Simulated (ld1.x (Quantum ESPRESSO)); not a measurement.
# BLYP TM dataset for Bk, fully relativistic all-electron reference.

Bk, norm-conserving Troullier–Martins (Kleinman–Bylander form), made with ld1.x (Quantum ESPRESSO) 7.5 (BLYP, fully relativistic). Core [Xe] 4f14 5d10 6s2, reference 5f8 6p6 6d0 7s0 7p0 (charge +3). Waves: 6p (bound): rc 2.25 bohr; 6d (bound, empty): rc 2.95 bohr; 5f (bound): rc 1.60 bohr; 7s (bound, empty): rc 2.25 bohr. Local part: the s channel. Core correction: a·sin(br)/r model core inside 0.85 bohr.

Open shells are filled in proportion to 2j + 1 (rel_dist='average').

All-electron outer shells of the reference configuration (BLYP, scalar-relativistic, ld1.x):

```json
{"shell": "5d", "level (eV)": "-150.46", "outermost node (bohr)": "0.39", "outermost maximum (bohr)": "0.71"}
{"shell": "6s", "level (eV)": "-82.27", "outermost node (bohr)": "0.70", "outermost maximum (bohr)": "1.21"}
{"shell": "6p", "level (eV)": "-50.38", "outermost node (bohr)": "0.80", "outermost maximum (bohr)": "1.46"}
{"shell": "5f", "level (eV)": "-31.59", "outermost node (bohr)": "0.39", "outermost maximum (bohr)": "0.89"}
{"shell": "7s", "level (eV)": "-23.91", "outermost node (bohr)": "1.55", "outermost maximum (bohr)": "2.82"}
{"shell": "6d", "level (eV)": "-23.30", "outermost node (bohr)": "0.95", "outermost maximum (bohr)": "2.04"}
{"shell": "7p", "level (eV)": "-17.11", "outermost node (bohr)": "1.92", "outermost maximum (bohr)": "3.54"}
```

Does the generator finish with these settings?

Yes, a potential is produced.

Estimate the cutoffs (Ry, on a coarse ladder) from which the occupation-weighted sum of valence levels, in a spherical-Bessel basis at the reference potential, stays within 10 and 1 mRy of its value at 400 Ry.

120 Ry and 180 Ry.

Does the potential have ghost states?

Ghost state, extra bound levels that the all-electron valence spectrum of the same l lacks: s at -15.0 eV. A true bound ghost makes a file unfit for plane-wave use.

Which valence shell sets the plane-wave cutoff?

5f: its level needs 120 Ry to come within 1 mRy, against 30 Ry for 6p.

Tests: 5f9 6p6 6d0 7s2 7p0; 5f9 6p6 6d0 7s1 7p0; 5f9 6p6 6d0 7s0 7p0; 5f7 6p6 6d0 7s0 7p0; 5f9 6p6 6d0 7s1.5 7p0; 5f9 6p6 6d0 7s0 7p2; 5f9 6p6 6d0 7s0 7p1. Which has the largest error in its energy relative to the reference configuration, and how large is it?

5f9 6p6 6d0 7s0 7p2, with -793 meV (all-electron minus pseudo) on -36.27 eV.

The run behind this needed 2.8 s on one thread (processor not recorded).
